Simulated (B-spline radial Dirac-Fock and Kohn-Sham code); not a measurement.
# Atomic einsteinium: differential elastic cross section for electrons at 200 keV

The computed values come from a radial finite-basis atomic code: relativistic (Dirac) partial waves in the static field of the Dirac-Fock atom with Furness-McCarthy exchange, without polarisation or absorption potentials.

The run's input, task.json:

```json
{"items": [{
  "Z": 99,
  "q": 0,
  "cfg": [[1, 0, 2], [2, 0, 2], [2, 1, 6], [3, 0, 2], [3, 1, 6], [3, 2, 10], [4, 0, 2], [4, 1, 6], [4, 2, 10], [4, 3, 14], [5, 0, 2], [5, 1, 6], [5, 2, 10], [5, 3, 11], [6, 0, 2], [6, 1, 6], [7, 0, 2]],
  "A": 252,
  "rrms": 5.8505,
  "do": "elastic",
  "energies": [[200000, 0]],
  "theta": [0, 1, 2, 3, 5, 7, 10, 15, 20, 25, 30, 40, 50, 60, 70, 80, 90, 100, 110, 120, 130, 140, 150, 160, 170, 180]
}]}
```

Launch: `python xray2_run.py task.json out`

| θ (°) | dσ/dΩ (Å²/sr) | Sherman function |
| --- | --- | --- |
| 0 | 452 | 0.000 |
| 1 | 43.7 | 0.000 |
| 2 | 7.54 | 0.000 |
| 3 | 2.22 | 0.000 |
| 5 | 0.437 | 0.000 |
| 7 | 0.143 | 0.000 |
| 10 | 0.0428 | 0.001 |
| 15 | 0.0101 | 0.003 |
| 20 | 0.00355 | 0.010 |
| 25 | 0.00158 | 0.021 |
| 30 | 0.000820 | 0.034 |
| 40 | 0.000308 | 0.051 |
| 50 | 0.000158 | 0.033 |
| 60 | 9.75e-05 | -0.026 |
| 70 | 6.70e-05 | -0.115 |
| 80 | 4.91e-05 | -0.221 |
| 90 | 3.75e-05 | -0.331 |
| 100 | 2.95e-05 | -0.436 |
| 110 | 2.37e-05 | -0.526 |
| 120 | 1.95e-05 | -0.589 |
| 130 | 1.65e-05 | -0.613 |
| 140 | 1.42e-05 | -0.590 |
| 150 | 1.26e-05 | -0.511 |
| 160 | 1.16e-05 | -0.379 |
| 170 | 1.09e-05 | -0.202 |
| 180 | 1.07e-05 | 0.000 |

The total elastic cross section is 0.209 Å², the first transport cross section 0.000779 Å² and the second, weighted with (3/2) sin²θ, 0.00170 Å². The mean deflection is ⟨1 − cos θ⟩ = 0.00372, and 0.063 % of the collisions scatter beyond 90°.
